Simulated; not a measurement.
A set of 12 reactions (ligand exchange), with CCSD(T)/CBS values in kJ/mol:

```csv
reaction,ΔE
`[F][Sc]([Cl])[O][SiH3]` + `CCO` → `CCO[SiH3]` + `[OH][Sc]([F])[Cl]`,22.3
`[SH][GeH3]` + `CCN[SiH2]Cl` → `CC[N]([GeH3])[SiH2]Cl` + H₂S,31.0
`C[N]([GeH3])[InH2]` + `N=C=O` → `O=C=[N][GeH3]` + `C[NH][InH2]`,-27.7
`Cl[SiH](Cl)C[CH2][GeH3]` + `O[SiH](O)F` → `O[SiH](F)[O][GeH3]` + `CC[SiH](Cl)Cl`,-58.0
`C/C(O)=[N]\[AlH2]` + `N[SiH2][SiH3]` → `[AlH2][NH][SiH2][SiH3]` + `CC(=N)O`,-19.9
`CN[SiH2][SiH3]` + `O[SiH2]O` → `O[SiH2]O[SiH2][SiH3]` + CH₃NH₂,-57.1
`FC[SiH]([SiH3])S` + `NB[SeH]` → `NB[Se][SiH3]` + `FC[SiH2]S`,-60.7
`[SiH3]O[Si]Br` + H₂Se → `[SiH3][SeH]` + `O[Si]Br`,38.0
`FB([SiH3])C[SiH3]` + `B[Si](O)(F)Cl` → `B[Si](F)(Cl)O[SiH3]` + `CB(F)[SiH3]`,-92.8
`[F][Zn][Br]` + `CC(C)(C)O` → `CC(C)(C)[O][Zn][F]` + HBr,113.2
`[F][In]([Cl])[Cl]` + CH₃SH → `C[S][In]([Cl])[Cl]` + H–F,-48.1
`C[NH][SnH]([F])[O]C` + NH₃ → `C[O][SnH]([NH2])[F]` + CH₃NH₂,0.1
```

Isolated molecules relaxed with PBE0-D4/def2-TZVP; ΔE leaves out vibrations. CCSD(T)/CBS is the MP2 limit (def2-TZVPP, def2-QZVPP) plus CCSD(T) − MP2 in def2-TZVPP, frozen cores. This one scheme is used for every species. Functionals use def2-TZVPP. Elements past krypton have def2 core potentials. For Br, Ge, In, Sc, Se, Sn outer-core shells are correlated without core-valence functions, which leaves a few kJ/mol of doubt a bond. Scalar relativity is left out up to krypton. One conformer a species, not always the lowest.

Question: Give the mean, mean absolute and largest difference (level minus CCSD(T)/CBS, kJ/mol) for: PBE-D4, PBE0-D4, ωB97X-V, ωB97M-V, r2SCAN, HF/def2-TZVPP, MP2/def2-TZVPP, SCS-MP2/def2-TZVPP, CCSD/def2-TZVPP, CCSD(T)/def2-TZVPP, HF/def2-QZVPP, HF/CBS(def2), MP2/CBS(def2), CCSD/CBS(def2). (Best estimate.)

Answer: the program gave:
```json
{"level": "PBE-D4", "mean": "2.3", "mean absolute": "8.0", "largest": "15.6"}
{"level": "PBE0-D4", "mean": "1.5", "mean absolute": "5.7", "largest": "11.6"}
{"level": "ωB97X-V", "mean": "0.2", "mean absolute": "4.6", "largest": "15.2"}
{"level": "ωB97M-V", "mean": "0.2", "mean absolute": "3.6", "largest": "9.4"}
{"level": "r2SCAN", "mean": "0.8", "mean absolute": "5.9", "largest": "13.7"}
{"level": "HF/def2-TZVPP", "mean": "-1.8", "mean absolute": "17.3", "largest": "-32.6"}
{"level": "MP2/def2-TZVPP", "mean": "-2.3", "mean absolute": "3.4", "largest": "-10.6"}
{"level": "SCS-MP2/def2-TZVPP", "mean": "-2.5", "mean absolute": "4.4", "largest": "-9.2"}
{"level": "CCSD/def2-TZVPP", "mean": "-1.2", "mean absolute": "3.3", "largest": "-6.7"}
{"level": "CCSD(T)/def2-TZVPP", "mean": "-1.1", "mean absolute": "2.7", "largest": "-9.8"}
{"level": "HF/def2-QZVPP", "mean": "-1.9", "mean absolute": "18.4", "largest": "-35.0"}
{"level": "HF/CBS(def2)", "mean": "-1.9", "mean absolute": "18.5", "largest": "-35.4"}
{"level": "MP2/CBS(def2)", "mean": "-1.2", "mean absolute": "2.8", "largest": "-9.4"}
{"level": "CCSD/CBS(def2)", "mean": "-0.1", "mean absolute": "2.4", "largest": "5.9"}
```

The largest T1 diagnostic in the set is 0.018, for `N=C=O` (customary mark 0.02).

CCSD(T)/CBS is a level of theory with its own doubt, and the functionals carry their triple-zeta basis error, so these figures describe this set and don't rank the functionals.

Wall times of runs on species here (2 to 16 atoms): PBE-D4/def2-TZVPP single point (47 runs), 0.2 to 11 s each on 2 to 4 threads, plus one NVIDIA H100 GPU for 5 of the runs; B97M-V/def2-TZVPP single point (41 runs), 0.45 to 25 s each on 2 to 4 threads, plus one NVIDIA H100 GPU for 4 of the runs; wB97M-V/def2-TZVPP single point (47 runs), 0.55 to 38 s each on 2 to 4 threads, plus one NVIDIA H100 GPU for 5 of the runs; CCSD(T)/def2-QZVPP single point (11 runs), 0.75 to 28 s each on 2 to 4 threads, plus one NVIDIA H100 GPU for 4 of the runs; PBE0-D4/def2-TZVP relaxation (47 runs), 0.6 s to 3.1 min each on 2 to 4 threads, plus one NVIDIA H100 GPU for 6 of the runs; PBE0-D4/def2-TZVP vibrational analysis (38 runs), 1.2 s to 4.9 min each on 2 to 4 threads, plus one NVIDIA H100 GPU for 5 of the runs. They ran on various AMD EPYC, Arm Neoverse and Intel Xeon processors (where recorded). Some hosts and some GPUs were shared with other jobs. The program was a development build.
